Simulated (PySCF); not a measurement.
## AuCl3(SMe2) (C[S](C)->[Au]([Cl])([Cl])[Cl], C₂H₆AuCl₃S): shieldings with and without spin–orbit coupling

Bonds: Au1-Cl2 2.313 Å, Au1-Cl3 2.286 Å, Au1-Cl4 2.313 Å, Au1-S5 2.401 Å, S5-C6 1.801 Å, S5-C7 1.801 Å. C6 carries H8, H9, H10; C7 carries H11, H12, H13.

Method: GIAO shieldings at PBE0/pcSseg-1 (x2c-TZVPall-2c with s functions decontracted on Au), no solvent, finite nuclei, PBE0-D3(BJ)/def2-SVP geometry; PySCF 2.14 with density-fitted X2C routines.

Equivalent atoms are averaged.

Isotropic shieldings, spin-free X2C:
```json
{"atoms": "Au1", "σ (ppm)": "5215"}
{"atoms": "C6/C7", "σ (ppm)": "156.3"}
{"atoms": "H8/H9/H10/H11/H12/H13", "σ (ppm)": "28.40"}
```

Problem. Give the shieldings of the two-component calculation and the changes.

Solution. 
```tsv
atoms	place against the nearest atom past Zn	spin change	σ, full (ppm)
Au1	itself	+4590	9805
C6/C7	2 bonds away	+3.2	159.4
H8/H9/H10/H11/H12/H13	3 bonds away	-0.02	28.38
```

Spin change: spin–orbit X2C less spin-free X2C; at a heavy nucleus it also holds the spin-dependent field terms, which shield all compounds of the element alike (a few ppm at F already). Among H and C the largest spin change is at C6/C7 (2 bonds away): shielded by 3.2 ppm, so its chemical shift falls against a spin-free estimate.

Problem. How much does spin–orbit coupling lower the total energy, and what happens to the HOMO–LUMO gap?

Solution. With screened-nuclear spin–orbit coupling the energy falls by 512.5 eV, nearly all of it in the cores of the heavy atoms; the gap goes from 3.86 to 3.89 eV.

Of two timed runs behind this (inputs of 13 atoms), the shorter needed 3.1 min of wall time and the longer 13 min, on one thread of Arm Neoverse V2. The hosts were shared, so the times are rough.
